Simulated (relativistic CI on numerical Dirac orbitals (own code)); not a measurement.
Calculated levels, Fr XXXVIII

Method of calculation: Dirac-Coulomb-Breit CI, separate exchange-only KLI orbitals for each configuration, model QED (radiative potential, 1s self-energy scaled to tabulated hydrogen-like ionisation energies), unscaled Slater integrals (own radial code, finite nucleus).

Configuration list (outside the closed core [Ar] 3d10): 4s²4p⁶4d¹⁰4f⁴, 4s²4p⁶4d¹⁰4f³5s, 4s²4p⁵4d¹⁰4f⁵, 4s²4p⁶4d¹⁰4f²5s², 4s²4p⁶4d¹⁰4f²5s5p, 4s²4p⁶4d¹⁰4f³5d, 4s4p⁶4d¹⁰4f⁵, 4s²4p⁶4d¹⁰4f²5p², 4s²4p⁶4d⁹4f³5s², 4s²4p⁶4d¹⁰4f³6s. Levels of other configurations are missing.

| No. | Configuration | Term | J | E (cm⁻¹) | % | jj configuration (%) |
| --- | --- | --- | --- | --- | --- | --- |
| 41 | 4s²4p⁶4d¹⁰4f⁴ | ³M | 10 | 226952 | 64 | 4f5/2^2 4f7/2^2 (87) |
| 42 | 4s²4p⁶4d¹⁰4f⁴ | ³K | 7 | 228389 | 60 | 4f5/2 4f7/2^3 (85) |
| 43 | 4s²4p⁶4d¹⁰4f⁴ | ³H | 4 | 234038 | 29 | 4f5/2^2 4f7/2^2 (72) |
| 44 | 4s²4p⁶4d¹⁰4f⁴ | ⁵I | 8 | 237121 | 37 | 4f5/2 4f7/2^3 (73) |
| 45 | 4s²4p⁶4d¹⁰4f⁴ | ³K | 6 | 238111 | 43 | 4f5/2^2 4f7/2^2 (66) |
| 46 | 4s²4p⁶4d¹⁰4f⁴ | ³H | 4 | 240173 | 50 | 4f5/2^2 4f7/2^2 (65) |
| 47 | 4s²4p⁶4d¹⁰4f⁴ | ³H | 5 | 246261 | 58 | 4f5/2^2 4f7/2^2 (83) |
| 48 | 4s²4p⁶4d¹⁰4f⁴ | ³G | 4 | 246281 | 48 | 4f5/2^2 4f7/2^2 (58) |
| 49 | 4s²4p⁶4d¹⁰4f⁴ | ³F | 3 | 247200 | 46 | 4f5/2^2 4f7/2^2 (70) |
| 50 | 4s²4p⁶4d¹⁰4f⁴ | ³I | 5 | 250814 | 40 | 4f5/2^2 4f7/2^2 (41) |
| 51 | 4s²4p⁶4d¹⁰4f⁴ | ³F | 2 | 260067 | 44 | 4f5/2^2 4f7/2^2 (56) |
| 52 | 4s²4p⁶4d¹⁰4f⁴ | ³G | 3 | 262284 | 36 | 4f5/2^2 4f7/2^2 (61) |
| 53 | 4s²4p⁶4d¹⁰4f⁴ | ¹L | 8 | 268220 | 51 | 4f5/2^2 4f7/2^2 (97) |
| 54 | 4s²4p⁶4d¹⁰4f⁴ | ³L | 9 | 268364 | 68 | 4f5/2 4f7/2^3 (99) |
| 55 | 4s²4p⁶4d¹⁰4f⁴ | ³D | 1 | 268971 | 55 | 4f5/2 4f7/2^3 (97) |
| 56 | 4s²4p⁶4d¹⁰4f⁴ | ⁵D | 0 | 270024 | 47 | 4f5/2^2 4f7/2^2 (82) |
| 57 | 4s²4p⁶4d¹⁰4f⁴ | ³F | 3 | 271771 | 50 | 4f5/2 4f7/2^3 (83) |
| 58 | 4s²4p⁶4d¹⁰4f⁴ | ³F | 2 | 273572 | 39 | 4f5/2 4f7/2^3 (64) |
| 59 | 4s²4p⁶4d¹⁰4f⁴ | ³K | 7 | 273941 | 67 | 4f5/2^2 4f7/2^2 (95) |
| 60 | 4s²4p⁶4d¹⁰4f⁴ | ³H | 6 | 274440 | 51 | 4f5/2 4f7/2^3 (64) |
| 61 | 4s²4p⁶4d¹⁰4f⁴ | ³G | 4 | 274618 | 55 | 4f5/2 4f7/2^3 (53) |
| 62 | 4s²4p⁶4d¹⁰4f⁴ | ³H | 5 | 280938 | 42 | 4f5/2^2 4f7/2^2 (51) |
| 63 | 4s²4p⁶4d¹⁰4f⁴ | ³G | 5 | 283540 | 38 | 4f5/2 4f7/2^3 (59) |
| 64 | 4s²4p⁶4d¹⁰4f⁴ | ¹G | 4 | 284780 | 35 | 4f5/2 4f7/2^3 (52) |
| 65 | 4s²4p⁶4d¹⁰4f⁴ | ³H | 6 | 290975 | 34 | 4f5/2^2 4f7/2^2 (57) |
| 66 | 4s²4p⁶4d¹⁰4f⁴ | ³F | 3 | 293696 | 51 | 4f5/2^2 4f7/2^2 (58) |
| 67 | 4s²4p⁶4d¹⁰4f⁴ | ¹K | 7 | 295330 | 50 | 4f5/2 4f7/2^3 (93) |
| 68 | 4s²4p⁶4d¹⁰4f⁴ | ¹D | 2 | 299614 | 37 | 4f5/2 4f7/2^3 (53) |
| 69 | 4s²4p⁶4d¹⁰4f⁴ | ¹N | 10 | 304046 | 64 | 4f5/2 4f7/2^3 (87) |
| 70 | 4s²4p⁶4d¹⁰4f⁴ | ³F | 4 | 306627 | 35 | 4f5/2 4f7/2^3 (58) |

Energies count from the lowest computed level. Filled j subshells are mostly left out of the jj labels.

The mean weight of the leading LS term, summed over parents, in these 30 levels is 48 %, and that of the leading jj configuration (from the same eigenvectors) 71 %, so jj coupling describes them better and the LS labels are nominal.

At this charge energies of transitions that change n are usually good to better than 1 %, and those within a shell (Δn = 0) to a few per cent. Terms inside the open d or f shell come out 10 to 20 % too wide with unscaled integrals.

LS names give the leading component of a level, which can be under half, so a name can repeat, a term be missing and a line seem to break the LS rules.

Run time: the run behind this needed 2.3 s of wall time on one thread (processor not recorded).
